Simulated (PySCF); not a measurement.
Changes within a family of molecules, several properties at once.

PySCF, CAM-B3LYP/def2-SVPD, density fitting, gas phase; each molecule at its own GFN2-xTB geometry, one conformer. Singlet excitations by full TDDFT with frozen cores and triplets by Tamm–Dancoff TDDFT. 

Torsions of the conformers computed, which needn't be the lowest (atom-mapped SMILES):
- `[F:1][C:2]([F:3])=[C:4]([F:5])[c:6]1[cH:7][cH:8][cH:9][o:10]1`: C2–C4–C6–C7 180°
- `[H]/[N:1]=[CH:2]\[c:3]1[cH:4][cH:5][cH:6][o:7]1`: N1–C2–C3–C4 0°
- `[CH3:1][CH2:2][O:3][c:4]1[cH:5][cH:6][cH:7][o:8]1`: C1–C2–O3–C4 73°, C2–O3–C4–C5 -169°
- `[SiH3:1][S:2][c:3]1[cH:4][cH:5][cH:6][o:7]1`: Si1–S2–C3–C4 -179°
- `[O:1]=[CH:2][c:3]1[cH:4][cH:5][cH:6][o:7]1`: O1–C2–C3–C4 0°
- `[F:1][CH:2]([F:3])[O:4][c:5]1[cH:6][cH:7][cH:8][o:9]1`: F1–C2–O4–C5 -81°, C2–O4–C5–C6 180°
- `[CH3:1][C:2](=[O:3])[O:4][c:5]1[cH:6][cH:7][cH:8][o:9]1`: C1–C2–O4–C5 180°, C2–O4–C5–C6 0°
- `[O:1]=[C:2]([OH:3])[c:4]1[cH:5][cH:6][cH:7][o:8]1`: O1–C2–C4–C5 0°, H–O3–C2–O1 0°
- `[CH3:1][N:2]([CH3:3])[c:4]1[cH:5][cH:6][cH:7][o:8]1`: C1–N2–C4–C5 -19°

Reference: `Fc1ccco1`, with HOMO energy -8.06 eV, LUMO energy 1.25 eV, lowest singlet excitation 6.31 eV, lowest triplet excitation 4.04 eV, mean polarisability 46.6 au and dipole moment 1.89 D.

Changes against it:

```json
{"molecule": "[H]/N=C\\c1ccco1", "Δ HOMO energy (eV)": "-0.04", "Δ LUMO energy (eV)": "-1.65", "Δ lowest singlet excitation (eV)": "-1.59", "Δ lowest triplet excitation (eV)": "-0.93", "Δ mean polarisability (au)": "+22.8", "Δ dipole moment (D)": "+1.37"}
{"molecule": "O=Cc1ccco1", "Δ HOMO energy (eV)": "-0.48", "Δ LUMO energy (eV)": "-2.12", "Δ lowest singlet excitation (eV)": "-2.40", "Δ lowest triplet excitation (eV)": "-0.93", "Δ mean polarisability (au)": "+18.4", "Δ dipole moment (D)": "+1.90"}
{"molecule": "FC(F)Oc1ccco1", "Δ HOMO energy (eV)": "+0.10", "Δ LUMO energy (eV)": "-0.16", "Δ lowest singlet excitation (eV)": "-0.25", "Δ lowest triplet excitation (eV)": "-0.10", "Δ mean polarisability (au)": "+18.5", "Δ dipole moment (D)": "+0.99"}
{"molecule": "CC#Cc1ccco1", "Δ HOMO energy (eV)": "+0.73", "Δ LUMO energy (eV)": "-0.71", "Δ lowest singlet excitation (eV)": "-1.14", "Δ lowest triplet excitation (eV)": "-0.71", "Δ mean polarisability (au)": "+42.2", "Δ dipole moment (D)": "-1.09"}
{"molecule": "C#Cc1ccco1", "Δ HOMO energy (eV)": "+0.37", "Δ LUMO energy (eV)": "-1.03", "Δ lowest singlet excitation (eV)": "-1.09", "Δ lowest triplet excitation (eV)": "-0.72", "Δ mean polarisability (au)": "+26.2", "Δ dipole moment (D)": "-0.81"}
{"molecule": "CC(=O)Oc1ccco1", "Δ HOMO energy (eV)": "+0.30", "Δ LUMO energy (eV)": "-0.59", "Δ lowest singlet excitation (eV)": "-0.68", "Δ lowest triplet excitation (eV)": "-0.14", "Δ mean polarisability (au)": "+31.7", "Δ dipole moment (D)": "-0.72"}
{"molecule": "O=C(O)c1ccco1", "Δ HOMO energy (eV)": "-0.44", "Δ LUMO energy (eV)": "-1.66", "Δ lowest singlet excitation (eV)": "-0.98", "Δ lowest triplet excitation (eV)": "-0.62", "Δ mean polarisability (au)": "+21.9", "Δ dipole moment (D)": "+0.37"}
{"molecule": "CN(C)c1ccco1", "Δ HOMO energy (eV)": "+1.57", "Δ LUMO energy (eV)": "+0.01", "Δ lowest singlet excitation (eV)": "-1.24", "Δ lowest triplet excitation (eV)": "-0.33", "Δ mean polarisability (au)": "+35.9", "Δ dipole moment (D)": "-0.45"}
```

Rows whose labels were lost:

```json
{"row": "P", "Δ HOMO energy (eV)": "+0.86", "Δ LUMO energy (eV)": "-0.47", "Δ lowest singlet excitation (eV)": "-1.23", "Δ lowest triplet excitation (eV)": "-0.36", "Δ mean polarisability (au)": "+48.3", "Δ dipole moment (D)": "-0.58"}
{"row": "Q", "Δ HOMO energy (eV)": "+0.37", "Δ LUMO energy (eV)": "-1.33", "Δ lowest singlet excitation (eV)": "-1.16", "Δ lowest triplet excitation (eV)": "-1.01", "Δ mean polarisability (au)": "+31.7", "Δ dipole moment (D)": "+0.58"}
{"row": "R", "Δ HOMO energy (eV)": "+0.95", "Δ LUMO energy (eV)": "+0.09", "Δ lowest singlet excitation (eV)": "-0.56", "Δ lowest triplet excitation (eV)": "-0.17", "Δ mean polarisability (au)": "+29.3", "Δ dipole moment (D)": "-0.77"}
```

Which row belongs to which of `FC(F)=C(F)c1ccco1`, `CCOc1ccco1` and `[SiH3]Sc1ccco1`?

P = `[SiH3]Sc1ccco1`, Q = `FC(F)=C(F)c1ccco1` and R = `CCOc1ccco1`. P and Q are told apart most clearly by the mean polarisability (+48.3 against +31.7 au); P and R are told apart most clearly by the mean polarisability (+48.3 against +29.3 au); Q and R are told apart most clearly by the LUMO energy (-1.33 against +0.09 eV).

Which row has the smallest HOMO–LUMO gap and which the largest, and does the HOMO or the LUMO shift more there?

Smallest, counted from the reference: Q, -1.70 eV (HOMO +0.37, LUMO -1.33), the larger shift being that of the LUMO. Largest: `FC(F)Oc1ccco1`, -0.26 eV (HOMO +0.10, LUMO -0.16), the larger shift being that of the LUMO. The gap of the reference itself lies above all of them.

Fit a straight line for the change of the lowest triplet excitation against that of the LUMO energy over the labelled rows, and test it on P, Q and R.

Over the 8 labelled rows the slope is 0.354 eV/eV, the intercept -0.21 eV, r = 0.82 and the standard error 0.21 eV. P: predicted -0.38, computed -0.36 eV; Q: predicted -0.68, computed -1.01 eV; R: predicted -0.18, computed -0.17 eV. The mean miss is 0.12 eV, against 0.35 eV for guessing the labelled rows' mean: the line carries over to these rows.

Run times: 12 timed runs behind this (TDDFT CAM-B3LYP/def2-SVPD; inputs of 9 to 17 atoms) needed 15 s to 1.8 min of wall time each (median 37 s), on one thread (processor not recorded).
